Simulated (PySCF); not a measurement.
**A series of derivatives of FCC1OC1F**

Parent skeleton `[F:1][CH2:2][CH:3]1[O:4][CH:5]1[F:6]`; one hydrogen on atom 2 is replaced by X. Hydrogens on one atom are averaged.

Computed data (PySCF): structure optimised with GFN2-xTB, NMR shieldings at PBE0/pcSseg-1/GIAO. A single conformation, no solvent model, non-relativistic, fast rotation and ring inversion assumed for equivalent nuclei.

Chemical shifts δ = σref − σ; 19F (σref 170.95) vs CFCl3; TMS for 13C (σref 186.93) and 1H (σref 31.72); 17O (σref 336.08) against H2O, all at this level.

Parent (X = H): F1 -268.6, C2 80.8, C3 52.1, O4 62.6, C5 88.8, F6 -188.0, H(C2) 4.95, H(C3) 2.83, H(C5) 5.48 ppm. Effects are Δδ = δ(X) − δ(H), positive for deshielding.

**Question.** Give Δδ (ppm) for X = COCH3, CH2SiH3, CH2Cl, CHO, vinyl, OC2H5.

**Answer.** 
```tsv
X	SMILES	F1	C2	C3	O4	C5	F6	H(C2)	H(C3)	H(C5)
COCH3	CC(=O)[C@@H](F)[C@@H]1O[C@H]1F	+48.5	+20.3	+6.8	+21.8	-1.6	+7.6	-0.52	+0.31	+0.40
CH2SiH3	F[C@@H](C[SiH3])[C@@H]1O[C@@H]1F	+50.9	+10.3	+5.2	+4.9	+1.5	-0.1	-0.40	-0.36	+0.04
CH2Cl	F[C@@H](CCl)[C@H]1O[C@@H]1F	+48.3	+11.1	+2.2	+6.6	+0.3	+12.6	-0.06	+0.55	+0.05
CHO	O=C[C@@H](F)[C@@H]1O[C@H]1F	+37.6	+19.1	+6.2	+20.1	-2.7	+8.0	-0.43	+0.44	+0.43
vinyl	C=C[C@@H](F)[C@@H]1O[C@@H]1F	+36.8	+16.7	+5.3	+23.0	-0.5	+1.0	+0.41	-0.22	-0.13
OC2H5	CCO[C@@H](F)[C@@H]1O[C@H]1F	+108.3	+31.8	+4.4	+12.5	-0.9	+8.3	+0.51	+0.36	+0.02
```

**Question.** Which position responds most, and to which substituents?

**Answer.** F1: from +36.8 ppm with vinyl to +108.3 ppm with OC2H5.

Unscaled 19F shifts against computed CFCl3 carry errors that often reach 10 to 50 ppm. Unscaled 17O shifts of doubly bonded oxygen tend to come out too high, by tens of ppm or more. Experimental scales use liquid or dissolved standards, which lie at an offset from isolated H2O (liquid H2O: subtract about 36 ppm).

Time and hardware: 7 timed runs behind this (PBE0/pcSseg-1 NMR shielding; inputs of 10 to 17 atoms) needed 20 to 50 s of wall time each (median 35 s), on one thread of Arm Neoverse N1 or Arm Neoverse V2 (where recorded). Some hosts were shared with other jobs, which can slow a run.
